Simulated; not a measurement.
Two isomers of CH9NSi3: A = `[SiH3][SiH]1NC[SiH2]1`, B = `[SiH3]C1[SiH2]N[SiH2]1`.

Computed with an electronic-structure code on PBE0-D4/def2-TZVP structures; ΔE is electronic, products minus reactants. CCSD(T)/CBS is the MP2 limit (def2-TZVPP, def2-QZVPP) plus CCSD(T) − MP2 in def2-TZVPP, frozen cores. Functionals use def2-TZVPP.

A:

Z-matrix (Å, degrees):
```
Si
Si 1 2.346
H 1 1.489 2 110.3
H 1 1.490 2 110.5 3 120.0
H 1 1.491 2 111.4 3 -119.9
N 2 1.733 1 115.6 3 55.9
Si 2 2.330 1 120.1 3 -32.7
H 2 1.497 1 107.6 3 -173.8
C 6 1.465 2 110.5 1 -115.7
H 6 1.007 2 130.8 1 59.6
H 7 1.488 2 119.6 1 0.4
H 7 1.488 2 120.1 1 -138.5
H 9 1.097 6 113.2 2 116.7
H 9 1.097 6 112.9 2 -120.4
```

B:

Z-matrix (Å, degrees):
```
Si
C 1 1.886
Si 1 2.562 2 47.2
N 1 1.730 2 89.4 3 2.4
H 1 1.490 2 114.5 3 -115.3
H 1 1.490 2 115.2 3 119.5
Si 2 1.859 1 115.8 3 -116.6
H 2 1.092 1 113.7 3 114.0
H 3 1.490 1 128.1 2 90.7
H 3 1.490 1 124.5 2 -92.8
H 4 1.004 1 132.2 2 176.9
H 7 1.489 2 111.5 1 168.7
H 7 1.488 2 109.4 1 49.0
H 7 1.489 2 111.5 1 -70.7
```

(1) Which isomer does CCSD(T)/CBS put lower? Give the gap. (Best estimate.)

(2) Give E(B) − E(A) in kcal/mol with PBE-D4, PBE0-D4, MP2/def2-TZVPP, CCSD(T)/def2-TZVPP, r2SCAN-D4, ωB97M-V, CCSD/def2-TZVPP. (An estimate is asked.)

Largest T1 diagnostic: 0.013.

Answers

(1) The calculation gave: B, by 46.0 kcal/mol.

(2) The program gave: PBE-D4 -36.3, PBE0-D4 -40.0, MP2/def2-TZVPP -49.9, CCSD(T)/def2-TZVPP -45.2, r2SCAN-D4 -43.5, ωB97M-V -46.8, CCSD/def2-TZVPP -45.8. None reverses the order clearly.

The D4 term adds −1.5 kcal/mol with B3LYP and −0.8 kcal/mol with PBE0; it sums over pairs of atoms, weighted by their polarisabilities, and B3LYP, whose exchange is more repulsive, gets the larger term. From PBE to PBE0 (25 % exact exchange), in def2-TZVPP and without D4, E(B) − E(A) moves by −3.8 kcal/mol.

B3LYP here is the variant with VWN-RPA as its local correlation; programs differ in this.

Wall times of runs on species here (14 atoms): PBE-D4/def2-TZVPP single point (2 runs), 3.9 to 4.4 s each; PBE0-D4/def2-TZVPP single point (2 runs), 5.5 to 6 s each; r2SCAN-D4/def2-TZVPP single point (2 runs), 7.5 to 8.5 s each; MP2/def2-QZVPP single point (2 runs), 38 to 47 s each; PBE0-D4/def2-TZVP relaxation (2 runs), 46 to 71 s each; CCSD(T)/def2-TZVPP single point (2 runs), 16 min each. They ran on 4 threads of Arm Neoverse V1. The hosts were shared, and the program was a development build.
